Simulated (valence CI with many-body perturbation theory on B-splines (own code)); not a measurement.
## Bk82+: E2, M1 decay

Method: configuration interaction combined with many-body perturbation theory (CI+MBPT): five valence electrons over a frozen Dirac-Fock core [Ne], radial functions for each j: 9 s, 9 p, 8 d, 6 f, 3 g, 1 h, with the one-electron correlation potential Σ1 (screened to all orders), the two-electron term Σ2, the three-electron term Σ3, Breit, model QED; selected single and double excitations, second order for the rest (own B-spline code, finite nucleus).

No measured spectrum was set against this ion. As an estimate, large intervals hold to a few tenths of a per cent, small ones and those within an open d or f shell to about a per cent. Among the levels kept, up to 620 cm⁻¹ of a level comes from second order outside the variational space, and about a tenth of that is noise between levels of different J, which matters for small intervals.

Lines 1 to 19 of 19 in falling wavelength, among levels below 19313 × 10³ cm⁻¹, chosen from the decays that carry over 1 % of a level's rate. Wavelengths and rates use the calculated energies. Electric multipoles are in the length gauge, E1 and E2 with the static RPA response of the core. Weak lines are less certain than strong ones. Lines between different terms over intervals too small for the method are left out, as are lines whose strength nearly cancels. The highest levels of a list are the least certain.

Levels are named by their leading jj configuration (3d3/2^4 stands for four electrons in 3d with j = 3/2), which in mixed levels can hold well under half, so a name can repeat and another be missing. Letters in brackets count levels of one name in rising energy.

```
λ vac (Å)                               Upper                           Lower  Type   A (s⁻¹)  Branch %
    43.64      (3s^2 3p1/2 3p3/2 3d5/2) J=9/2  (3s^2 3p1/2 3p3/2 3d3/2) J=7/2    M1  1.29e+08      13.9
    9.427  (3s^2 3p1/2 3p3/2 3d5/2) J=7/2 [a]      (3s^2 3p1/2^2 3d5/2) J=5/2    M1  1.23e+10      74.3
    9.307      (3s^2 3p1/2 3p3/2 3d5/2) J=9/2      (3s^2 3p1/2^2 3d5/2) J=5/2    E2  8.00e+08      86.0
    9.288  (3s^2 3p1/2 3p3/2 3d3/2) J=5/2 [a]      (3s^2 3p1/2^2 3d3/2) J=3/2    M1  6.90e+09      25.9
    9.288  (3s^2 3p1/2 3p3/2 3d3/2) J=5/2 [a]      (3s^2 3p1/2^2 3d3/2) J=3/2    E2  3.98e+08       1.5
    9.247          (3s^2 3p1/2 3p3/2^2) J=3/2      (3s^2 3p1/2^2 3p3/2) J=3/2    M1  2.11e+10      97.8
    9.247          (3s^2 3p1/2 3p3/2^2) J=3/2      (3s^2 3p1/2^2 3p3/2) J=3/2    E2  4.36e+08       2.0
    9.242  (3s^2 3p1/2 3p3/2 3d3/2) J=1/2 [a]      (3s^2 3p1/2^2 3d3/2) J=3/2    M1  1.24e+10       4.3
    9.177      (3s^2 3p1/2 3p3/2 3d3/2) J=7/2      (3s^2 3p1/2^2 3d3/2) J=3/2    E2  9.20e+08      15.2
    9.145          (3s^2 3p1/2 3p3/2^2) J=5/2      (3s^2 3p1/2^2 3p3/2) J=3/2    M1  3.53e+09      25.1
    9.145          (3s^2 3p1/2 3p3/2^2) J=5/2      (3s^2 3p1/2^2 3p3/2) J=3/2    E2  1.56e+09      11.1
    8.996          (3s^2 3p1/2 3p3/2^2) J=1/2      (3s^2 3p1/2^2 3p3/2) J=3/2    M1  1.11e+10      85.6
    8.996          (3s^2 3p1/2 3p3/2^2) J=1/2      (3s^2 3p1/2^2 3p3/2) J=3/2    E2  1.20e+09       9.3
    6.395  (3s 3p1/2^2 3p3/2 3d3/2) J=5/2 [a]      (3s^2 3p1/2^2 3p3/2) J=3/2    E2  2.34e+09       1.4
    6.359          (3s 3p1/2^2 3d3/2^2) J=3/2      (3s^2 3p1/2^2 3d3/2) J=3/2    E2  2.05e+09       1.3
    6.342      (3s 3p1/2^2 3p3/2 3d3/2) J=7/2      (3s^2 3p1/2^2 3p3/2) J=3/2    E2  3.81e+09       2.3
    6.311          (3s 3p1/2^2 3d3/2^2) J=5/2      (3s^2 3p1/2^2 3d3/2) J=3/2    E2  7.96e+09       4.2
    6.212          (3s 3p1/2^2 3d3/2^2) J=1/2      (3s^2 3p1/2^2 3d3/2) J=3/2    E2  5.96e+09       3.2
    5.407      (3s 3p1/2^2 3p3/2 3d5/2) J=1/2      (3s^2 3p1/2^2 3p3/2) J=3/2    E2  1.54e+10       1.0
```

The run behind this took 2.4 min (wall time) on one thread of Arm Neoverse V2. The host was shared with other jobs, which can slow a run.
